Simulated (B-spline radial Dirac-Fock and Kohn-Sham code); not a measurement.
Binding energies of Md²⁴⁺

System: the Md²⁴⁺ ion, 1s2 2s2 2p6 3s2 3p6 3d10 4s2 4p6 4d10 4f14 5s2 5p6 5d9; nuclear rms radius 5.8921 fm (A = 258).

Calculated with a radial atomic solver, using Dirac-Fock (average of configuration) total-energy differences with a finite nucleus, the Breit interaction including its frequency dependence, and self-energy and vacuum-polarisation corrections. Correlation energy is missing from these numbers. Energies are counted from the vacuum level. Subshells whose hole state is unreliable or did not converge are left out.

All terms are in eV, carry their sign (relaxation lowers the binding energy) and add up to the binding energy; ⟨r⟩ is the mean radius of the orbital in the initial state.

```tsv
subshell	−ε (Koopmans)	relaxation	Breit	self-energy	vacuum polarisation	binding energy	⟨r⟩ (bohr)
1s	147275.4	-102.75	-669.04	-505.13	146.18	146144.6	0.012
2s	29228.5	-56.71	-87.72	-88.47	25.16	29020.7	0.049
2p1/2	28278.1	-63.37	-145.46	-12.40	4.20	28061.1	0.039
2p3/2	22114.5	-55.05	-71.33	-8.27	-0.69	21979.2	0.050
3s	8131.0	-28.06	-18.26	-20.81	5.99	8069.8	0.127
3p1/2	7695.2	-29.92	-30.46	-3.50	1.12	7632.4	0.119
3p3/2	6227.0	-25.52	-14.05	-2.30	-0.22	6184.9	0.139
3d3/2	5556.3	-29.48	-13.04	1.18	-0.25	5514.8	0.120
4s	2657.9	-9.40	-4.63	-5.78	1.68	2639.8	0.274
4p1/2	2454.3	-9.68	-7.74	-0.88	0.31	2436.3	0.271
4p3/2	2046.6	-7.68	-3.13	-0.56	-0.07	2035.2	0.308
4d3/2	1727.4	-8.11	-2.56	0.36	-0.08	1717.0	0.301
4f5/2	1234.4	-8.74	-0.45	0.34	-0.06	1225.5	0.294
4f7/2	1214.2	-8.44	0.05	0.27	-0.06	1206.1	0.299
5s	1055.5	-1.67	-1.33	-1.66	0.49	1051.3	0.546
5p1/2	965.8	-1.63	-2.11	-0.23	0.09	961.9	0.558
5p3/2	850.2	-1.19	-0.82	-0.15	-0.02	848.0	0.621
5d	700.5	-1.03	-0.42	0.08	-0.02	699.1	0.672
```

For the deepest level, K (1s), the Breit terms make up -0.458 % of the binding energy, QED -0.246 % and orbital relaxation -0.070 %.

Going to the tabulated ground configuration of the next ion removes an electron from O4,5 (5d), computed at 699.1 eV. NIST lists 690 ± 4 eV as the ionisation energy of this species (theoretical), -9.12 eV from the computed value. Where a p, d or f shell is open in either ion the computed value averages over both j values and all terms, while the table refers to the lowest levels; that difference holds spin-orbit splitting (largest in heavy or highly charged ions), term energies where several electrons share open shells, and correlation, and it can reach 10 % or more.
